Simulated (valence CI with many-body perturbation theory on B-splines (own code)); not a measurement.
# Forbidden lines of At XLV

Level of theory: relativistic CI+MBPT: five valence electrons over a frozen Dirac-Fock core [Kr], radial functions for each j: 7 s, 7 p, 8 d, 6 f, 4 g, 1 h, with the one-electron correlation potential Σ1 (screened to all orders), the two-electron term Σ2, the three-electron term Σ3, Breit, model QED; selected single and double excitations, second order for the rest (own B-spline code, finite nucleus).

The last digits are not significant, and no measured levels were compared; by estimate large intervals hold to a few tenths of a per cent, small ones and those within an open d or f shell to about a per cent. Only levels of the ground parity were solved; by the run's estimate the other parity begins above the list, which can be wrong where configurations are misplaced.

Lines 51 to 100 of 120 in falling wavelength, among levels below 1292800 cm⁻¹, chosen from the decays that carry over 1 % of a level's rate. Wavelengths and rates use the calculated energies. Electric multipoles are in the length gauge, E1 and E2 with the static RPA response of the core. Weak lines are less certain than strong ones. Lines between different terms over intervals too small for the method are left out, as are lines whose strength nearly cancels. The highest levels of a list are the least certain.

Levels are named by their leading jj configuration (3d3/2^4 stands for four electrons in 3d with j = 3/2), which in mixed levels can hold well under half, so a name can repeat and another be missing. Letters in brackets count levels of one name in rising energy.

| λ vac (Å) | Upper | Lower | Type | A (s⁻¹) | Branch % |
| --- | --- | --- | --- | --- | --- |
| 335.0 | (4d3/2^2 4d5/2^3) J=5/2 [c] | (4d3/2^3 4d5/2^2) J=7/2 [b] | M1 | 2.11e+05 | 29.6 |
| 333.7 | (4d3/2 4d5/2^4) J=5/2 [a] | (4d3/2^2 4d5/2^3) J=7/2 [a] | M1 | 2.61e+05 | 16.0 |
| 332.9 | (4d3/2 4d5/2^4) J=9/2 | (4d3/2^2 4d5/2^3) J=7/2 [b] | M1 | 1.07e+05 | 13.5 |
| 332.2 | (4d3/2^2 4d5/2^3) J=1/2 [a] | (4d3/2^3 4d5/2^2) J=3/2 [a] | M1 | 5.00e+05 | 66.4 |
| 332.2 | (4d3/2^2 4d5/2^3) J=13/2 | (4d3/2^3 4d5/2^2) J=11/2 | M1 | 8.14e+04 | 99.7 |
| 330.3 | (4d3/2^3 4d5/2^2) J=3/2 [a] | (4d3/2^4 4d5/2) J=5/2 | M1 | 5.44e+05 | 100.0 |
| 330.3 | (4d3/2^2 4d5/2^3) J=3/2 [b] | (4d3/2^3 4d5/2^2) J=1/2 | M1 | 4.00e+04 | 14.3 |
| 324.9 | (4d3/2 4d5/2^4) J=9/2 | (4d3/2^2 4d5/2^3) J=9/2 [b] | M1 | 3.27e+05 | 41.0 |
| 324.6 | (4d3/2 4d5/2^4) J=3/2 [a] | (4d3/2^2 4d5/2^3) J=5/2 [b] | M1 | 1.60e+05 | 11.5 |
| 323.4 | (4d3/2^2 4d5/2^3) J=3/2 [a] | (4d3/2^3 4d5/2^2) J=3/2 [a] | M1 | 4.93e+05 | 47.6 |
| 323.3 | (4d3/2^2 4d5/2^3) J=7/2 [b] | (4d3/2^3 4d5/2^2) J=5/2 [b] | M1 | 1.11e+04 | 5.4 |
| 322.7 | (4d3/2 4d5/2^4) J=5/2 [b] | (4d3/2^2 4d5/2^3) J=3/2 [b] | M1 | 1.93e+05 | 21.8 |
| 321.2 | (4d3/2 4d5/2^4) J=3/2 [a] | (4d3/2^2 4d5/2^3) J=3/2 [a] | M1 | 5.62e+05 | 40.3 |
| 321.2 | (4d3/2 4d5/2^4) J=5/2 [b] | (4d3/2^2 4d5/2^3) J=5/2 [c] | M1 | 4.08e+04 | 4.6 |
| 320.0 | (4d3/2^2 4d5/2^3) J=5/2 [b] | (4d3/2^3 4d5/2^2) J=3/2 [a] | M1 | 8.22e+04 | 14.3 |
| 318.0 | (4d3/2^2 4d5/2^3) J=5/2 [c] | (4d3/2^3 4d5/2^2) J=5/2 [b] | M1 | 1.82e+04 | 2.5 |
| 317.5 | (4d3/2^2 4d5/2^3) J=9/2 [b] | (4d3/2^3 4d5/2^2) J=9/2 | M1 | 3.83e+05 | 56.6 |
| 316.5 | (4d3/2^2 4d5/2^3) J=3/2 [b] | (4d3/2^3 4d5/2^2) J=5/2 [b] | M1 | 1.44e+05 | 51.5 |
| 316.0 | (4d3/2 4d5/2^4) J=11/2 | (4d3/2^2 4d5/2^3) J=13/2 | M1 | 1.23e+05 | 13.9 |
| 315.9 | (4d3/2 4d5/2^4) J=5/2 [b] | (4d3/2^2 4d5/2^3) J=7/2 [b] | M1 | 1.35e+04 | 1.5 |
| 314.1 | (4d3/2^2 4d5/2^3) J=5/2 [b] | (4d3/2^3 4d5/2^2) J=7/2 [a] | M1 | 1.91e+05 | 33.2 |
| 313.0 | (4d3/2 4d5/2^4) J=3/2 [a] | (4d3/2^2 4d5/2^3) J=1/2 [a] | M1 | 4.06e+05 | 29.1 |
| 310.3 | (4d3/2^2 4d5/2^3) J=7/2 [b] | (4d3/2^3 4d5/2^2) J=9/2 | M1 | 1.13e+05 | 54.8 |
| 309.2 | (4d3/2 4d5/2^4) J=7/2 [a] | (4d3/2^2 4d5/2^3) J=9/2 [a] | M1 | 3.71e+05 | 33.1 |
| 308.9 | (4d3/2^3 4d5/2^2) J=9/2 | (4d3/2^4 4d5/2) J=5/2 | E2 | 1.59e+02 | 42.4 |
| 307.4 | (4d3/2^2 4d5/2^3) J=1/2 [b] | (4d3/2^3 4d5/2^2) J=1/2 | M1 | 2.39e+05 | 45.2 |
| 306.8 | (4d3/2^2 4d5/2^3) J=7/2 [c] | (4d3/2^3 4d5/2^2) J=7/2 [b] | M1 | 1.46e+05 | 39.8 |
| 306.4 | (4d3/2^2 4d5/2^3) J=7/2 [a] | (4d3/2^3 4d5/2^2) J=5/2 [a] | M1 | 1.49e+05 | 24.7 |
| 300.8 | (4d3/2^2 4d5/2^3) J=9/2 [b] | (4d3/2^3 4d5/2^2) J=11/2 | M1 | 1.27e+05 | 18.7 |
| 300.0 | (4d3/2 4d5/2^4) J=5/2 [a] | (4d3/2^2 4d5/2^3) J=5/2 [a] | M1 | 1.24e+06 | 75.7 |
| 299.7 | (4d3/2 4d5/2^4) J=11/2 | (4d3/2^2 4d5/2^3) J=9/2 [a] | M1 | 1.59e+05 | 18.0 |
| 298.6 | (4d3/2 4d5/2^4) J=7/2 [a] | (4d3/2^2 4d5/2^3) J=7/2 [a] | M1 | 3.17e+05 | 28.3 |
| 296.9 | (4d3/2^3 4d5/2^2) J=5/2 [b] | (4d3/2^4 4d5/2) J=5/2 | M1 | 7.07e+03 | 57.5 |
| 296.9 | (4d3/2^3 4d5/2^2) J=5/2 [b] | (4d3/2^4 4d5/2) J=5/2 | E2 | 7.85e+02 | 6.4 |
| 294.8 | (4d3/2 4d5/2^4) J=11/2 | (4d3/2^2 4d5/2^3) J=11/2 | M1 | 5.10e+05 | 57.8 |
| 292.5 | (4d3/2^2 4d5/2^3) J=9/2 [b] | (4d3/2^3 4d5/2^2) J=7/2 [a] | M1 | 1.05e+05 | 15.4 |
| 292.4 | (4d3/2^2 4d5/2^3) J=7/2 [c] | (4d3/2^3 4d5/2^2) J=5/2 [b] | M1 | 6.70e+04 | 18.3 |
| 290.7 | (4d3/2^2 4d5/2^3) J=3/2 [c] | (4d3/2^3 4d5/2^2) J=3/2 [b] | M1 | 9.34e+04 | 44.3 |
| 287.9 | (4d3/2 4d5/2^4) J=5/2 [b] | (4d3/2^2 4d5/2^3) J=5/2 [b] | M1 | 2.56e+05 | 28.9 |
| 286.9 | (4d3/2^2 4d5/2^3) J=5/2 [c] | (4d3/2^3 4d5/2^2) J=3/2 [a] | M1 | 1.10e+05 | 15.4 |
| 286.3 | (4d3/2^2 4d5/2^3) J=7/2 [b] | (4d3/2^3 4d5/2^2) J=7/2 [a] | M1 | 8.10e+03 | 3.9 |
| 285.7 | (4d3/2^3 4d5/2^2) J=1/2 | (4d3/2^4 4d5/2) J=5/2 | E2 | 5.25e+02 | 19.7 |
| 285.7 | (4d3/2^2 4d5/2^3) J=3/2 [b] | (4d3/2^3 4d5/2^2) J=3/2 [a] | M1 | 7.66e+04 | 27.4 |
| 285.2 | (4d3/2 4d5/2^4) J=5/2 [b] | (4d3/2^2 4d5/2^3) J=3/2 [a] | M1 | 7.94e+04 | 9.0 |
| 283.4 | (4d3/2^3 4d5/2^2) J=7/2 [b] | (4d3/2^4 4d5/2) J=5/2 | M1 | 1.20e+04 | 96.8 |
| 282.1 | (4d3/2^2 4d5/2^3) J=5/2 [c] | (4d3/2^3 4d5/2^2) J=7/2 [a] | M1 | 2.36e+05 | 33.1 |
| 281.7 | (4d3/2^2 4d5/2^3) J=7/2 [c] | (4d3/2^3 4d5/2^2) J=9/2 | M1 | 1.45e+05 | 39.7 |
| 280.6 | (4d3/2 4d5/2^4) J=9/2 | (4d3/2^2 4d5/2^3) J=9/2 [a] | M1 | 1.16e+04 | 1.5 |
| 279.7 | (4d3/2^2 4d5/2^3) J=9/2 [c] | (4d3/2^3 4d5/2^2) J=7/2 [b] | M1 | 1.54e+05 | 76.5 |
| 278.0 | (4d3/2^2 4d5/2^3) J=3/2 [a] | (4d3/2^3 4d5/2^2) J=5/2 [a] | M1 | 2.92e+05 | 28.2 |

Time and hardware: the run behind this took 6.8 min of wall time on one thread of Intel Xeon Platinum 8259CL (Skylake/Cascade Lake). The host was shared, so the time is rough.
